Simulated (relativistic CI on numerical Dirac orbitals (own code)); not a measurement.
Inner-shell lines of Tm⁴⁵⁺

Method of calculation: Dirac-Coulomb-Breit CI, orbitals from a KLI potential per configuration, model QED (radiative potential, 1s self-energy scaled to tabulated hydrogen-like ionisation energies), valence Slater integrals scaled by 0.85 (own radial code, finite nucleus).

Configurations in the expansion (outside the closed core 1s2 2s2 3s2 3p6): 2p⁶3d⁶, 2p⁵3d⁷, 2p⁵3d⁶4s. Levels of other configurations are missing.

The table holds the strongest lines. The upper levels have an inner-shell vacancy. Auger decay, open to those above the ionisation limit, is not computed, and radiative decays to configurations outside the model are missing too. Absolute energies can be off by a few tenths of a per cent, and at this charge the scaling can make term splittings too narrow, so close lines can change order. LS names give the leading component, which can be well under half, for lower levels too. Brackets number the levels in order of energy.

```
  λ (Å)              Upper            Lower   A (s⁻¹)  gA (s⁻¹)
1.68599   2p⁵3d⁷ ³I°6 [84]  2p⁶3d⁶ ¹I6 [21]  3.93e+14  5.10e+15
1.68596  2p⁵3d⁷ ¹D°2 [100]  2p⁶3d⁶ ¹D2 [28]  9.03e+14  4.52e+15
1.68579   2p⁵3d⁷ ¹G°4 [90]  2p⁶3d⁶ ¹G4 [24]  5.82e+14  5.23e+15
1.68566   2p⁵3d⁷ ³H°5 [56]   2p⁶3d⁶ ³G5 [8]  6.02e+14  6.62e+15
 1.6845   2p⁵3d⁷ ³H°6 [61]   2p⁶3d⁶ ³H6 [7]  9.49e+14  1.23e+16
1.68405   2p⁵3d⁷ ³F°4 [58]   2p⁶3d⁶ ⁵D4 [5]  5.74e+14  5.16e+15
1.68379   2p⁵3d⁷ ⁵D°3 [57]   2p⁶3d⁶ ⁵D3 [4]  1.02e+15  7.11e+15
1.68351  2p⁵3d⁷ ³D°2 [106]  2p⁶3d⁶ ³F3 [33]  9.70e+14  4.85e+15
1.68351   2p⁵3d⁷ ¹F°3 [73]  2p⁶3d⁶ ¹G4 [12]  8.38e+14  5.87e+15
1.68341   2p⁵3d⁷ ³F°4 [42]   2p⁶3d⁶ ³F4 [1]  1.41e+15  1.27e+16
1.68337   2p⁵3d⁷ ¹G°4 [74]  2p⁶3d⁶ ¹G4 [12]  7.71e+14  6.94e+15
1.68323  2p⁵3d⁷ ³F°3 [104]  2p⁶3d⁶ ¹G4 [31]  1.14e+15  7.95e+15
1.68298   2p⁵3d⁷ ³F°3 [69]  2p⁶3d⁶ ³D3 [10]  7.19e+14  5.04e+15
1.68281   2p⁵3d⁷ ³D°2 [78]  2p⁶3d⁶ ³F3 [15]  1.15e+15  5.73e+15
1.68202  2p⁵3d⁷ ³D°3 [101]  2p⁶3d⁶ ³F4 [27]  1.29e+15  9.05e+15
1.68201   2p⁵3d⁷ ¹H°5 [95]  2p⁶3d⁶ ¹I6 [21]  1.46e+15  1.61e+16
1.68195   2p⁵3d⁷ ³G°4 [92]  2p⁶3d⁶ ³H5 [20]  1.22e+15  1.10e+16
1.68189   2p⁵3d⁷ ³D°2 [93]  2p⁶3d⁶ ⁵D3 [19]  1.02e+15  5.12e+15
1.68189   2p⁵3d⁷ ³G°3 [98]  2p⁶3d⁶ ¹G4 [24]  7.60e+14  5.32e+15
1.68159   2p⁵3d⁷ ³D°3 [44]   2p⁶3d⁶ ³F4 [1]  1.52e+15  1.06e+16
1.68113   2p⁵3d⁷ ³G°5 [70]   2p⁶3d⁶ ³H6 [7]  1.37e+15  1.51e+16
1.68107   2p⁵3d⁷ ³F°4 [71]   2p⁶3d⁶ ³G5 [8]  1.43e+15  1.29e+16
1.68076   2p⁵3d⁷ ³G°3 [94]  2p⁶3d⁶ ³H4 [18]  9.38e+14  6.57e+15
1.68072   2p⁵3d⁷ ³G°3 [67]   2p⁶3d⁶ ⁵D4 [5]  1.42e+15  9.94e+15
1.49788  2p⁵3d⁷ ³G°5 [125]  2p⁶3d⁶ ³F4 [27]  4.56e+14  5.02e+15
1.49668  2p⁵3d⁷ ³F°3 [112]  2p⁶3d⁶ ¹G4 [12]  8.62e+14  6.04e+15
1.49636  2p⁵3d⁷ ³I°6 [120]  2p⁶3d⁶ ¹I6 [21]  5.60e+14  7.28e+15
1.49629  2p⁵3d⁷ ³G°5 [108]   2p⁶3d⁶ ³G5 [8]  4.29e+14  4.71e+15
1.49624  2p⁵3d⁷ ³G°5 [108]   2p⁶3d⁶ ³H6 [7]  8.86e+14  9.75e+15
1.49575  2p⁵3d⁷ ³F°4 [107]   2p⁶3d⁶ ⁵D4 [5]  4.77e+14  4.29e+15
1.49517  2p⁵3d⁷ ³H°4 [121]  2p⁶3d⁶ ³H4 [18]  5.79e+14  5.21e+15
1.49472  2p⁵3d⁷ ¹G°4 [138]  2p⁶3d⁶ ¹G4 [31]  1.10e+15  9.87e+15
1.49467  2p⁵3d⁷ ³F°3 [140]  2p⁶3d⁶ ¹G4 [31]  7.00e+14  4.90e+15
1.49408  2p⁵3d⁷ ³F°4 [123]  2p⁶3d⁶ ³H5 [20]  4.73e+14  4.26e+15
1.49407  2p⁵3d⁷ ³G°5 [125]  2p⁶3d⁶ ¹I6 [21]  8.27e+14  9.09e+15
```

Run time: the calculation behind this took 1.3 s on one thread (processor not recorded).
